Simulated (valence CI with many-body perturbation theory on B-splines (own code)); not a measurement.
Ra⁴⁸⁺: fill in the table

Level of theory: relativistic CI+MBPT: four valence electrons over a frozen Dirac-Fock core [Kr], a basis of 7 s, 7 p, 8 d, 6 f, 4 g, 1 h functions for each j, with the one-electron correlation potential Σ1 (screened to all orders), the two-electron term Σ2, the three-electron term Σ3, Breit, model QED; selected single and double excitations, second order for the rest (own B-spline code, finite nucleus).

The last digits are not significant, and no measured levels were compared; by estimate large intervals hold to a few tenths of a per cent, small ones and those within an open d or f shell to about a per cent. The list stops below the first excitations out of the core. Only levels of the ground parity were solved; by the run's estimate the other parity begins above the list, which can be wrong where configurations are misplaced.

```csv
Level,E (cm⁻¹)
(4d3/2^4) J=0,0
(4d3/2^3 4d5/2) J=1,?
(4d3/2^3 4d5/2) J=4,385490
(4d3/2^3 4d5/2) J=2,396730
(4d3/2^3 4d5/2) J=3,?
(4d3/2^2 4d5/2^2) J=2 [a],?
(4d3/2^2 4d5/2^2) J=0 [a],703780
(4d3/2^2 4d5/2^2) J=4 [a],?
(4d3/2^2 4d5/2^2) J=3 [a],723390
(4d3/2^2 4d5/2^2) J=5,741490
(4d3/2^2 4d5/2^2) J=6,756270
(4d3/2^2 4d5/2^2) J=1,759310
(4d3/2^2 4d5/2^2) J=3 [b],?
(4d3/2^2 4d5/2^2) J=4 [b],776690
(4d3/2^2 4d5/2^2) J=2 [b],781920
(4d3/2^2 4d5/2^2) J=2 [c],832020
(4d3/2^2 4d5/2^2) J=4 [c],?
(4d3/2^2 4d5/2^2) J=2 [d],901750
(4d3/2^2 4d5/2^2) J=0 [b],968680
(4d3/2 4d5/2^3) J=4 [a],1088700
```

Levels are named by their leading jj configuration (3d3/2^4 stands for four electrons in 3d with j = 3/2), which in mixed levels can hold well under half, so a name can repeat and another be missing. Letters in brackets count levels of one name in rising energy.

**Question.** The levels stand in rising order. What does the calculation give for the missing energies?

**Answer.** (4d3/2^3 4d5/2) J=1 333980; (4d3/2^3 4d5/2) J=3 409070; (4d3/2^2 4d5/2^2) J=2 [a] 703550; (4d3/2^2 4d5/2^2) J=4 [a] 718330; (4d3/2^2 4d5/2^2) J=3 [b] 771130; (4d3/2^2 4d5/2^2) J=4 [c] 851410.

Time and hardware: the run behind this took 85 s on one thread of Arm Neoverse N1. The host was shared with other jobs, which can slow a run.
